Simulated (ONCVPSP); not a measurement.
**Which change was made? (Pa, ONCV)**

Pa, optimised norm-conserving Vanderbilt (ONCV), made with ONCVPSP 4.0.1 (revPBE, scalar-relativistic). Core [Xe] 4f14 5d10, reference 5f2 6s2 6p6 6d1 (charge +2). Waves: 6s: rc 2.20 bohr, ncon 4, nbas 8, qcut 5.2 1/bohr, 2 projectors, debl 2.9 Ha; 6p: rc 2.20 bohr, ncon 4, nbas 9, qcut 3.6 1/bohr, 1 projector; 6d: rc 2.45 bohr, ncon 3, nbas 6, qcut 3.5 1/bohr, 1 projector; 5f: rc 1.70 bohr, ncon 4, nbas 9, qcut 11.1 1/bohr, 2 projectors, debl 0.9 Ha. Local part: polynomial inside 1.45 bohr (lpopt 5, dvloc0 6 Ha). Core correction: none.

In the s channel the program set the typed energies aside and used -2.149, 0.050 Ha.

Cutoffs, loose and tight: the cutoffs (Ha) at which the residual kinetic energy of the hardest occupied pseudo-wave falls to 1 and 0.1 mHa per electron. They do not see the model core or the augmentation charge, which bear on the density cutoff. Test errors are all-electron minus pseudo excitation energies from the reference, over the configurations 5f2 6s2 6p6 6d1 7s2; 5f2 6s2 6p6 6d1 7s1; 5f2 6s2 6p6 6d0; 5f2 6s2 6p6 6d1.5 7s1.5; variants that change the core or the reference have their own tests.

The base gives: outcome: generated, projector energies reset by the program; cutoff, loose: 42 Ha; cutoff, tight: 53 Ha; bound ghosts: none; GHOST(+) flags above zero: s; largest test error (meV): +11.

After one change the result is: outcome: generated, projector energies reset by the program; cutoff, loose: 31 Ha; cutoff, tight: 53 Ha; bound ghosts: none; GHOST(+) flags above zero: s; largest test error (meV): +14. Which change was it?
A. fully relativistic
B. s: qcut 3.9; p: qcut 2.7; d: qcut 2.6; f: qcut 8.3
C. reference 5f2 6s2 6p6 6d1 7s1; wave 6s: rc 2.20 bohr, ncon 4, nbas 8, qcut 5.2 1/bohr, 2 projectors, debl 2.9 Ha becomes 6s+7s: rc 2.20 bohr, ncon 4, nbas 8, qcut 5.2 1/bohr, 2 projectors

B. The others give: fully relativistic → outcome: generated, projector energies reset by the program; cutoff, loose: 42 Ha; cutoff, tight: 53 Ha; bound ghosts: none; GHOST(+) flags above zero: s; largest test error (meV): -5.6 | reference 5f2 6s2 6p6 6d1 7s1; wave 6s: rc 2.20 bohr, ncon 4, nbas 8, qcut 5.2 1/bohr, 2 projectors, debl 2.9 Ha becomes 6s+7s: rc 2.20 bohr, ncon 4, nbas 8, qcut 5.2 1/bohr, 2 projectors → outcome: generated; cutoff, loose: 42 Ha; cutoff, tight: 53 Ha; bound ghosts: none; GHOST(+) flags above zero: s; largest test error (meV): -10.

Run times: 4 timed runs behind this needed 5.9 to 9.1 s of wall time each, on one thread (processor not recorded).
